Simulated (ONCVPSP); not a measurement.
**PBEsol ONCV dataset for Sn, scalar-relativistic all-electron reference.**

```json
{"Element": "Sn", "Generator": "ONCVPSP 4.0.1", "Type": "optimised norm-conserving Vanderbilt (ONCV)", "Functional": "PBEsol", "Relativity": "scalar-relativistic", "Frozen core": "[Kr] 4d10", "Valence charge": "4", "Reference configuration": "5s2 5p0.5 (charge +1.5)", "Partial waves": "5s: rc 2.05 bohr, ncon 3, nbas 6, qcut 3.2 1/bohr, 3 projectors, debl 3 Ha; 5p: rc 2.00 bohr, ncon 3, nbas 7, qcut 4.9 1/bohr, 1 projector; d scattering state at 0.16 Ha: rc 1.65 bohr, ncon 5, nbas 8, qcut 5.5 1/bohr, 1 projector", "Local potential": "polynomial inside 1.60 bohr (lpopt 5, dvloc0 0 Ha)", "Core correction": "Teter function, fcfact 2.25, rcfact 1.5"}
```

**Question.** Does the generator finish with these settings?

**Answer.** No. ONCVPSP 4.0.1 stopped with "optimize: ERROR ps0norm > uunorm, code will stop": the continuity conditions at rc already need more norm inside rc than the all-electron wave has, so norm conservation cannot be met. It happened in the d channel.

The ONCVPSP run behind this lasted 0.83 s of wall time on one thread (processor not recorded).
